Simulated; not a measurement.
Results of a calculation; reference values are marked as such.
Question: All-electron atom: Mt I in [Hg] 5f14 6p5 6d7 7s2 6f1 (a chosen configuration; the ground configuration is not known). Level of theory: Dirac Kohn-Sham, PBEsol, spin-unpolarised, spherical densities, point nucleus; open shells are shared between the two j in proportion to 2j + 1 (a radial shooting solver on a logarithmic mesh with Libxc functionals). Some entries of the table are withheld. Estimate them.

| orbital | occ. | eigenvalue (eV) | <r^2> (bohr^2) |
|---|---|---|---|
| 1s1/2 | 2 | -178892.8 | 0.0001531 |
| 2s1/2 | 2 | -35876.73 | 0.002191 |
| 2p1/2 | 2 | -34721.80 | 0.001439 |
| 2p3/2 | 4 | -25389.16 | 0.002592 |
| 3s1/2 | 2 | -9534.110 | 0.01445 |
| 3p1/2 | 2 | -9021.734 | 0.01274 |
| 3p3/2 | 4 | -6778.260 | 0.01874 |
| 3d3/2 | 4 | -6047.979 | 0.01376 |
| 3d5/2 | 6 | -5653.471 | 0.01528 |
| 4s1/2 | 2 | -2682.235 | (1) |
| 4p1/2 | 2 | -2443.192 | 0.06381 |
| 4p3/2 | 4 | -1811.151 | 0.08830 |
| 4d3/2 | 4 | -1459.215 | 0.08426 |
| 4d5/2 | 6 | -1354.768 | 0.09130 |
| 4f5/2 | 6 | (2) | 0.07909 |
| 4f7/2 | 8 | (3) | 0.08221 |
| 5s1/2 | 2 | -680.4032 | 0.2555 |
| 5p1/2 | 2 | -577.3357 | (4) |
| 5p3/2 | 4 | -400.4222 | (5) |
| 5d3/2 | 4 | -256.0453 | 0.4230 |
| 5d5/2 | 6 | -230.7629 | 0.4601 |
| 6s1/2 | 2 | -123.1622 | 1.104 |
| 6p1/2 | 1.66667 | -88.1194 | 1.291 |
| 5f5/2 | 6 | -63.1999 | 0.6850 |
| 5f7/2 | 8 | -58.2563 | 0.7202 |
| 6p3/2 | 3.33333 | -53.7338 | 1.934 |
| 6d3/2 | 2.8 | -16.0330 | 3.598 |
| 7s1/2 | 2 | -15.2263 | 6.892 |
| 6d5/2 | 4.2 | -13.4593 | 4.151 |
| 6f5/2 | 0.428571 | -0.4273 | 329.5 |
| 6f7/2 | 0.571429 | -0.4272 | 329.6 |

Answer: 
(1) 4s1/2 <r^2> (bohr^2): 0.06523
(2) 4f5/2 eigenvalue (eV): -891.9021
(3) 4f7/2 eigenvalue (eV): -861.5369
(4) 5p1/2 <r^2> (bohr^2): 0.2679
(5) 5p3/2 <r^2> (bohr^2): 0.3688

Time and hardware: the calculation behind this took 0.44 s (wall time) on one thread of Intel Xeon Platinum 8259CL. The host was shared, so the time is rough.
